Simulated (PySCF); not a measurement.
**Correlation energy of Rn²⁺ (radon, charge +2)**

[Xe] 4f14 5d10 6s2 6p4, high-spin 3P determinant. Calculation: PySCF 2.14, in aug-cc-pVDZ-PP with ECP60MDF; a scalar-relativistic core potential. Frozen: 5s2 5p6 5d10; 6 electrons correlated.

MP2 pair energies summed by pair of shells (mhartree):

```tsv
pair	energy	share (%)
6p-6p	-25.14	50.5
6s-6p	-21.47	43.1
6s-6s	-3.17	6.4
```

Total MP2 correlation energy: -49.77 mhartree.

Same-spin part -12.70 and opposite-spin part -37.07 mhartree; SCS-MP2 scales them by 1/3 and 6/5 to -48.72 mhartree.

```
  level  correlation energy (mhartree)
   CCSD                         -59.89
    (T)                          -0.53
CCSD(T)                         -60.42
```

Diagnostics: T1 = 0.0055, D1 = 0.0138, largest double amplitude 0.035.

Is a single reference adequate?

Yes, within this model without spin-orbit coupling: T1 lies below 0.03 and no double amplitude reaches 0.07.

Spin-orbit coupling is strong in this species, so the high-spin LS determinant is a model state.

Timing: of two timed runs behind this, the shorter took 0.01 s of wall time and the longer 0.3 s, on one thread of Arm Neoverse N1. The hosts were shared, so the times are rough. Work shared with other runs, such as the integrals, isn't counted.
